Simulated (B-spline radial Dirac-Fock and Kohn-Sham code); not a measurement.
## Relativistic shifts of the levels of Pa⁷⁷⁺

System: the Pa⁷⁷⁺ ion, configuration [Ne] 3s2 3p2.

Both columns are ΔSCF binding energies of the configuration average from a radial B-spline solver: non-relativistic Hartree-Fock with a point nucleus, and Dirac-Fock with a finite nucleus and the Coulomb interaction alone, averaged over the two j levels with weights 2j+1.

```
shell  Hartree-Fock (eV)  Dirac-Fock (eV)  shift (eV)  shift (%)
   1s           105892.8         120717.4   +14824.57     +14.00
   2s            23937.3          28248.8    +4311.46     +18.01
   2p            23426.4          25051.5    +1625.11      +6.94
   3s            10016.2          11371.9    +1355.72     +13.54
   3p             9846.7          10465.7     +619.08      +6.29
```

Relativity binds 1s, 2s, 2p, 3s, 3p more strongly, among those listed most of all 2s in relative terms.

Values without a named source are computed, but for edge energies of neutral atoms, which are taken from tables.
